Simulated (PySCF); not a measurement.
Removing an electron from `C=C(C)P(C)C1CC1`

C7H13P.
Cartesian coordinates in Å at the PBE0-D3(BJ)/def2-SVP level; atoms count from 1:
```
atom  x, y, z in Å
C1    -2.7257    0.9653   -0.0233
C2    -1.7650    0.0356    0.0680
C3    -1.9533   -1.3610   -0.4520
P4    -0.1778    0.3135    0.9488
C5    -0.0840    2.1520    1.0447
C6     1.0076    0.0083   -0.4155
C7     1.6360   -1.3539   -0.5448
C8     2.4548   -0.2064   -0.0543
H9    -2.6045    1.9835    0.3536
H10   -3.6906    0.7273   -0.4841
H11   -1.2131   -1.5967   -1.2337
H12   -2.9589   -1.4966   -0.8766
H13   -1.8112   -2.1039    0.3502
H14    0.9290    2.4206    1.3792
H15   -0.7943    2.5293    1.7950
H16   -0.2846    2.6391    0.0774
H17    0.8130    0.5491   -1.3502
H18    1.3434   -2.1193    0.1803
H19    1.8185   -1.7342   -1.5534
H20    3.2107    0.2204   -0.7186
H21    2.7227   -0.1876    1.0067
```

Level: CAM-B3LYP/def2-SVPD (PySCF). Frontier orbitals with their largest atomic shares (Löwdin; up to four atoms above 4 %):

```json
{"orbital": "HOMO−3", "ε (eV)": "-9.92", "main atoms": "C8 22 %, C7 19 %, C6 15 %, P4 12 %"}
{"orbital": "HOMO−2", "ε (eV)": "-9.69", "main atoms": "C6 26 %, C7 19 %, C8 12 %, C5 10 %"}
{"orbital": "HOMO−1", "ε (eV)": "-8.91", "main atoms": "C2 28 %, C1 24 %, P4 12 %, C3 7 %"}
{"orbital": "HOMO", "ε (eV)": "-7.55", "main atoms": "?"}
{"orbital": "LUMO", "ε (eV)": "1.13", "main atoms": "C1 28 %, C2 26 %, P4 10 %, H10 6 %"}
{"orbital": "LUMO+1", "ε (eV)": "1.45", "main atoms": "C5 17 %, C1 13 %, H16 9 %, H14 7 %"}
{"orbital": "LUMO+2", "ε (eV)": "1.55", "main atoms": "C3 16 %, C7 12 %, H19 10 %, H11 8 %"}
```

**Question.** What vertical ionisation energy does ΔSCF give, and how far is −ε(HOMO) from it?

**Answer.** ΔSCF: 8.18 eV (789 kJ/mol; threshold wavelength 152 nm); ⟨S²⟩ of the doublet left behind is 0.771, against 0.75 for a pure doublet. −ε(HOMO) is 7.55 eV, 0.63 eV below it. For the exact functional −ε(HOMO) would equal the first vertical ionisation energy; CAM-B3LYP (range-separated hybrid) falls short of its own ΔSCF value by 8 %. Holes in the HOMO−1 and HOMO−2 were tried too where these lie within 1.2 eV of the HOMO; the lowest converged state counts.

**Question.** On which atoms does the HOMO lie?

**Answer.** P4 (phosphine phosphorus) 48 %, C2 (fully substituted alkene carbon) 13 %, C1 (terminal =CH2 carbon) 13 %, C6 (sp3 carbon bound to phosphorus) 9 %. The HOMO−1 lies 1.36 eV lower.

**Question.** How many of the 10 lowest singlet excitations (vertical TDDFT, same level) lie below the ionisation energy?

**Answer.** All 10; they run from 5.71 to 7.67 eV.

**Question.** With α = 109.9 au, estimate the like-pair dispersion coefficient by London's formula C6 = (3/4)α²I.

**Answer.** I = 0.3007 Eh, so C6 ≈ 2720 au; the Casimir–Polder integral at the same level gives 4640 au, 1.70 times as much.

**Question.** What total energies stand behind the ΔSCF value?

**Answer.** E(N) = -615.42050 Eh and E(N − 1) = -615.11984 Eh at the same geometry, 0.30066 Eh apart.

**Question.** Shift the occupied levels rigidly so that −ε(HOMO) equals the ΔSCF value. What binding energies result?

**Answer.** The shift is +0.63 eV: HOMO 8.18, HOMO−1 9.54, HOMO−2 10.32, HOMO−3 10.55 eV. A rigid shift is only a rough guide to the deeper ionisations.

Geometry: PBE0-D3(BJ)/def2-SVP, one conformer, isolated molecule.

The TDDFT CAM-B3LYP/def2-SVPD run behind this (21 atoms in its input) took 2.9 min of wall time on one thread of Arm Neoverse V1, with a peak memory of 1.4 GiB. The host was shared with other jobs, which can slow a run.
